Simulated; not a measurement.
Reactions of C₂H₆BFO (`COB(C)F`).

Computed with an electronic-structure code on PBE0-D4/def2-TZVP structures; ΔE is electronic, products minus reactants. CCSD(T)/CBS adds triple-zeta CCSD(T) − MP2 to the extrapolated MP2 energy (def2 sets, frozen cores). This one scheme is used for every species, atoms too. DFT in def2-TZVPP. No spin–orbit coupling; open shells (•) take unrestricted orbitals. Spin–orbit coupling would lower the free atoms: a little for B, C, F, O. Elements past krypton have def2 core potentials. For Ge, I, Mg outer-core shells are correlated without core-valence functions, so the limit isn't a true one: a few kJ/mol of doubt a bond, and 10 to 20 or more in all where bonds break to atoms. Scalar relativity is left out up to krypton. One conformer a species, not always the lowest.

| reaction | r2SCAN-D4 (kcal/mol) | CCSD(T)/CBS(def2) (kcal/mol) |
| --- | --- | --- |
| `COB(C)F` + `CC` → `CCB(C)F` + CH₃OH | 34.2 | 33.5 |
| `COB(C)F` + `[F][Mg][O][SiH3]` → `COB(F)O[SiH3]` + `[CH3][Mg][F]` | 9.1 | 9.6 |
| `COB(C)F` + HI → `CB(F)I` + CH₃OH | 18.4 | 17.9 |
| `COB(C)F` + NH₃ → `COB(N)F` + CH₄ | -24.6 | -23.5 |
| `COB(C)F` + `O[SiH3]` → `COB(C)O[SiH3]` + H–F | 3.9 | 1.7 |
| `COB(C)F` + `N=C=CO` → `COC=C=N` + `COBF` | 21.8 | 21.2 |
| `COB(C)F` + `[AlH2][CH]1O[SiH2][SiH2]1` → `CO[B](C)[AlH2]` + `FC1O[SiH2][SiH2]1` | 57.8 | 59.0 |
| `COB(C)F` → B• + 2 C• + F• + 6 H• + O• | 1091.7 | 1085.0 |
| `COB(C)F` → `OCCBF` | 44.2 | 42.6 |
| `COB(C)F` + `[CH3][Ge][Cl]` → `CB(C)F` + `C[O][Ge][Cl]` | 3.1 | 4.7 |

Largest T1 diagnostic: 0.015, for `C[O][Ge][Cl]`.

Wall times of runs on species here (2 to 15 atoms): PBE0-D4/def2-TZVPP single point (25 runs), 0.15 to 17 s each on 2 to 4 threads, plus one NVIDIA H100 GPU for one of the runs; PBE0-D4/def2-TZVP vibrational analysis (19 runs), 1.2 s to 3.4 min each on 2 to 4 threads. They ran on various AMD EPYC, Arm Neoverse and Intel Xeon processors (where recorded). Some hosts and some GPUs were shared, so the times are rough. The program was a development build.
